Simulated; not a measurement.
`B[SiH2]OC` + `O[SiH3]` → `CO[SiH2]O[SiH3]` + BH₃ at 400 K and 1 bar (cleavage of the Si–B bond).

Computed with an electronic-structure code on PBE0-D4/def2-TZVP structures; ΔE is electronic, products minus reactants. CCSD(T)/CBS is the MP2 limit (def2-TZVPP, def2-QZVPP) plus CCSD(T) − MP2 in def2-TZVPP, frozen cores. This one scheme is used for every species. Each species was taken in one conformer, which may not be the lowest.

```tsv
species	CCSD(T)/CBS energy (Eh)	H − E (kJ/mol)	S (J/(mol·K))
`B[SiH2]OC`	-431.29232	239.8	372.8
`O[SiH3]`	-366.69042	120.0	276.4
`CO[SiH2]O[SiH3]`	-771.48835	275.8	437.3
BH₃	-26.55200	82.6	199.4
```

H − E and S are ideal-gas, rigid-rotor, harmonic terms from PBE0-D4/def2-TZVP, for one conformer and one mirror image of each species. 1 Eh = 2625.50 kJ/mol, R = 8.31446 J/(mol·K).

Problem. By hand: ΔE, ΔH, ΔS and ΔG.

Solution. ΔE = (-771.48835) + (-26.55200) − (-431.29232) − (-366.69042) = -0.05761 Eh = -151.3 kJ/mol. Δ(H − E) = 275.8 + 82.6 − 239.8 − 120.0 = -1.4, so ΔH = -152.7 kJ/mol. ΔS = 437.3 + 199.4 − 372.8 − 276.4 = -12.5 J/(mol·K). ΔG = -152.7 − 400 × (-12.5)/1000 = -147.7 kJ/mol.

Problem. By hand: the equilibrium constant, and the temperature at which ΔG would vanish if ΔH and ΔS stayed fixed.

Solution. log₁₀ K = −ΔG/(RT ln 10) = 19.3. ΔG = 0 at ΔH/ΔS = 12216 K, far beyond where these terms or the molecules hold.

The number of gas molecules stays the same, so ΔS is small and ΔH decides. A doubt of 5 kJ/mol in ΔE shifts log₁₀ K by 0.7 here. Other conformers and mirror images would add mixing entropy, several J/(mol·K) or more a flexible species. Modes under 60 cm⁻¹, often nearly free rotors, make the harmonic entropy too high. These are equilibria of isolated gas molecules and say nothing of rates. Largest T1 diagnostic: 0.011 (customary marks: 0.02 for closed shells, 0.045 for open ones).

Wall times of runs on species here (4 to 13 atoms): PBE0-D4/def2-TZVPP single point (4 runs), 0.45 to 4 s each; PBE0-D4/def2-TZVP relaxation (4 runs), 2 s to 2.4 min each; MP2/def2-QZVPP single point (3 runs), 4.3 to 33 s each; CCSD(T)/def2-TZVPP single point (4 runs), 0.85 s to 5.8 min each. They ran on 2 to 4 threads of Arm Neoverse V1 or Arm Neoverse V2 (where recorded). Some hosts were shared, and the program was a development build.
